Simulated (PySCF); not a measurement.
The aim was a calculation of F$_{2}$Sb (SMILES [F][Sb+][F]), charge +1, singlet, geometry from GFN2-xTB (core potentials on Sb) with HF/def2-SVP, IEF-PCM(water) in PySCF.

Input for PySCF:
```python
from pyscf import gto, scf, solvent

mol = gto.Mole()
mol.atom = '''
    Sb    0.27132303    0.18031783    0.15614355
    F    -0.93076724    0.46793040   -1.29124916
    F    -0.60672993   -1.48973142    0.40643573
'''
mol.basis = 'def2-svp'
mol.ecp = {'Sb': 'def2-svp'}
mol.charge = 1
mol.verbose = 3
mol.build()

mf = scf.RHF(mol)
mf = mf.PCM()
mf.with_solvent.method = 'IEF-PCM'
mf.with_solvent.eps = 'water'
mf.kernel()
```

The log (banner, timings and long lists left out):

```
WARN: PCM is an experimental feature. It is still in testing.
Features and APIs may be changed in the future.

Traceback (most recent call last):
  File "input.py", line 19, in <module>
  File "<string>", line 2, in kernel
  File "site-packages/pyscf/scf/hf.py", line 2099, in scf
  File "site-packages/pyscf/scf/hf.py", line 132, in kernel
  File "site-packages/pyscf/solvent/_attach_solvent.py", line 88, in get_veff
  File "site-packages/pyscf/solvent/ddcosmo.py", line 764, in kernel
  File "site-packages/pyscf/solvent/pcm.py", line 470, in _get_vind
  File "site-packages/pyscf/solvent/pcm.py", line 433, in build
TypeError: unsupported operand type(s) for -: 'str' and 'float'
```

**Question.** Diagnose this run.

**Answer.** Eps was given the solvent's name. The run stops with an error: `TypeError: unsupported operand type(s) for -: 'str' and 'float'`. Mend: 78.3553.
```diff
 mf.with_solvent.method = 'IEF-PCM'
-mf.with_solvent.eps = 'water'
+mf.with_solvent.eps = 78.3553
 mf.kernel()
```
The mended run converges to -437.80930 Eh.
